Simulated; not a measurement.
**Reading a saddle point**

A first-order saddle point of CH$_{7}$FOSi, singlet, PBE0-D4/def2-TZVP, with one imaginary mode of 591i cm⁻¹:

```xyz
11
angstrom
Si -0.6788 0.2892 1.0957
O 0.6826 0.0750 -0.0661
C 0.6251 -0.7837 -1.1984
H -0.2989 0.6735 2.4697
H -1.9741 0.7414 0.5384
H -0.8884 -1.2008 1.2024
H 0.6604 1.1748 -0.1320
F 0.0284 2.0505 0.5198
H 1.6293 -0.8795 -1.6090
H 0.2673 -1.7580 -0.8658
H -0.0529 -0.3826 -1.9547
```

Basis: def2-TZVPP and def2-QZVPP; cores frozen in the correlated methods. Extrapolation: Hartree–Fock as exp(−7.88 √X), correlation as X^−2.97.

Which contacts change along the imaginary mode, and what lies on either side? (Judge from chemistry; the calculation decides.)

Computed: The step is CH₆OSi ([CH3][O][SiH3]) + HF → SiH₃F ([F][SiH3]) + CH₄O ([CH3][OH]), with the molecules in contact on both sides. Shortening one way: Si1–F8, O2–H7; lengthening the same way: Si1–O2, H7–F8.
```json
{"pair": "Si1–F8", "one side (Å)": "3.85", "saddle (Å)": "1.98", "other side (Å)": "1.61"}
{"pair": "O2–H7", "one side (Å)": "1.64", "saddle (Å)": "1.10", "other side (Å)": "0.96"}
{"pair": "Si1–O2", "one side (Å)": "1.66", "saddle (Å)": "1.80", "other side (Å)": "2.96"}
{"pair": "H7–F8", "one side (Å)": "0.94", "saddle (Å)": "1.26", "other side (Å)": "2.30"}
```

Which side is lower, and how far does the saddle lie above each? (Judge from chemistry; the value comes from the calculation.)

By the calculation: The side with Si1–F8, O2–H7 short is lower by 17.6 kJ/mol; the saddle lies 116.2 kJ/mol above it and 98.6 kJ/mol above the other (CCSD(T) at an estimated basis limit (MP2 extrapolated from triple and quadruple zeta, plus CCSD(T) − MP2 in triple zeta); electronic energies).

The T1 diagnostic stays at or below 0.012.

Steps of this kind, hydrogen fluoride cutting a network bond, underlie vapour etching and the fluorination step of atomic layer etching.

Labels in which every atom is bracketed show which atoms are joined, not bond orders.

For scale, one of the runs: CCSD(T)/def2-TZVPP, 233 basis functions (an equivalent command: `dft run in.yaml --threads 4`). Hardware: 4 CPU threads, shared host. Wall time 42 s; peak host memory 4.2 GiB.
